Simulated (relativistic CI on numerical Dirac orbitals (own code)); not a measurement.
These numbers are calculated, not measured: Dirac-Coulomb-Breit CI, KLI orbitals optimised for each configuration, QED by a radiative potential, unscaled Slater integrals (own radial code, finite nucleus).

Configurations in the expansion (outside the closed core 1s2): 2s2 2p4, 2s 2p5, 2p6, 2s2 2p3 3s, 2s2 2p3 3p, 2s2 2p3 3d, 2p5 3s, 2p5 3p, 2s 2p4 3s, 2p5 3d, 2s 2p4 3p, 2s2 2p3 4s, 2s2 2p3 4p, 2s 2p4 3d, 2s2 2p3 4d, 2s2 2p2 3s2, 2s2 2p3 4f, 2s2 2p2 3s 3p, 2s2 2p3 5s, 2s2 2p2 3s 3d, 2s2 2p3 5p, 2s2 2p2 3p2, 2s2 2p3 5d, 2s2 2p3 5f, 2s2 2p3 5g, 2s2 2p2 3p 3d, 2s2 2p2 3d2, 2s 2p3 3s2, 2s 2p4 4s, 2s 2p4 4p, 2s 2p3 3s 3p, 2s 2p4 4d, 2s 2p4 4f, 2s 2p3 3s 3d, 2s 2p3 3p2, 2s 2p3 3p 3d. Levels of other configurations are missing.

At this charge energies of transitions that change n are usually good to better than 1 %, and those within a shell (Δn = 0) to a few per cent.

Outline of the computed level scheme of Hs CI. Lowest level of each configuration: 2s2 2p4 3P_2 at 0.0 eV; 2s 2p5 3P°_2 at 9807.9 eV; 2s2 2p3 3s 3P°_2 at 17688.2 eV; 2s2 2p3 3p 3D_2 at 17912.0 eV; 2p6 1S_0 at 19842.3 eV; 2s2 2p3 3d 3D°_2 at 20725.1 eV; 2s2 2p3 4s 3P°_2 at 26654.2 eV; 2s2 2p3 4p 3D_2 at 26743.6 eV; 2s 2p4 3s 5P_3 at 27390.8 eV.

Some strong electric-dipole decays among the lowest 45 levels: 2s2 2p3 3d 3D°_3 → 2s2 2p4 3P_2 (1.1e+16 s⁻¹); 2s2 2p3 3d 1P°_1 → 2s2 2p4 1S_0 (6.9e+15 s⁻¹); 2s2 2p3 3d 3D°_2 → 2s2 2p4 3P_2 (5.0e+15 s⁻¹); 2p6 1S_0 → 2s 2p5 1P°_1 (2.4e+15 s⁻¹); 2s 2p4 3s 3P_2 → 2s 2p5 3P°_2 (1.6e+15 s⁻¹); 2s2 2p3 3s 1D°_2 → 2s2 2p4 1D_2 (1.6e+15 s⁻¹); 2s2 2p3 3s 3S°_1 → 2s2 2p4 3P_1 (1.5e+15 s⁻¹); 2s2 2p3 3s 1P°_1 → 2s2 2p4 3P_2 (1.5e+15 s⁻¹).

LS names give the leading component of a level, which can be under half, so a name can repeat, a term be missing and a line seem to break the LS rules.

Run time: the run behind this took 4.3 s of wall time on one thread (processor not recorded).
